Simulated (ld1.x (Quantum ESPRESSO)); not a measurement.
## Pseudopotential generation for curium: TM, PBE, scalar-relativistic.

| Quantity | Value |
| --- | --- |
| Element | curium |
| Generator | ld1.x (Quantum ESPRESSO) 7.5 |
| Type | norm-conserving Troullier–Martins (Kleinman–Bylander form) |
| Functional | PBE |
| Relativity | scalar-relativistic |
| Frozen core | [Xe] 4f14 |
| Valence charge | 28 |
| Reference configuration | 5d10 5f7 6s2 6p6 6d1 7s2 7p0 |
| Partial waves | 6s (bound): rc 1.75 bohr; 6p (bound): rc 2.35 bohr; 5d (bound): rc 1.10 bohr; 5f (bound): rc 1.40 bohr |
| Local potential | all-electron potential smoothed inside 0.85 bohr (lloc = -1) |
| Core correction | none |

Occupied shells without a wave of their own: 6d, 7s. They enter only through the test configuration that unscreens the potential.

All-electron outer shells of the reference configuration (PBE, scalar-relativistic, ld1.x):

| shell | level (eV) | outermost node (bohr) | outermost maximum (bohr) |
| --- | --- | --- | --- |
| 5s | -374.32 | 0.35 | 0.58 |
| 5p | -247.49 | 0.38 | 0.65 |
| 5d | -121.04 | 0.40 | 0.73 |
| 6s | -56.05 | 0.72 | 1.23 |
| 6p | -25.95 | 0.82 | 1.49 |
| 5f | -6.80 | 0.40 | 0.91 |
| 7s | -4.53 | 1.60 | 3.23 |
| 6d | -2.01 | 0.98 | 2.25 |
| 7p | -1.11 | 2.06 | 4.82 |

**Question.** Does the generator finish with these settings?

**Answer.** No. ld1.x (Quantum ESPRESSO) 7.5 stopped with "run_pseudo: Errors in PS-KS equation": the pseudo-atom solver did not find the valence states with the expected number of nodes, which is the usual sign of a ghost state. Before that it printed "Warning: n=2, l=0 expected 1 nodes, found 3".

Run time: the run behind this lasted 0.88 s of wall time on one thread (processor not recorded).
